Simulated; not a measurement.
The radium ion Ra50+, 38 electrons, occupied as [Kr] 4d2 (the NIST ground configuration). Method: scalar-relativistic Kohn-Sham, BLYP, spin-polarised, spherical densities, finite nucleus; open shells are filled with parallel spins first (spin-orbit coupling, left out, can overturn this in heavy ions); Fermi nuclear charge, rms radius 5.7211 fm; computed with a radial shooting solver on a logarithmic mesh with Libxc functionals.

Normalised radial functions P(r) = r R(r), r in bohr:

r	3d down	4s up
0.001475	0.0002	0.3663
0.002114	0.0006	0.4493
0.00303	0.0016	0.5322
0.004309	0.0041	0.5957
0.006176	0.0107	0.6112
0.008852	0.0271	0.5294
0.01269	0.0675	0.2965
0.01804	0.1587	-0.1009
0.02586	0.3596	-0.6016
0.03706	0.7495	-0.9272
0.0527	1.3701	-0.6741
0.07554	2.1560	0.3207
0.1083	2.7024	1.2886
0.1552	2.4775	0.7775
0.2207	1.5013	-1.1408
0.3163	0.4990	-2.1581
0.4533	0.0716	-1.1807
0.6446	0.0034	-0.2222
0.9239	0.0000	-0.0102

3d down: eigenvalue -5626.6 eV, 0 radial nodes, <r> = 0.143 bohr, 90 % of the charge inside 0.221 bohr. 4s up: eigenvalue -3366.8 eV, 3 radial nodes at r = 0.0167, 0.0685, 0.181 bohr, <r> = 0.314 bohr, 90 % of the charge inside 0.444 bohr.

Time and hardware: the run behind this needed 0.2 s of wall time on one thread (processor not recorded).
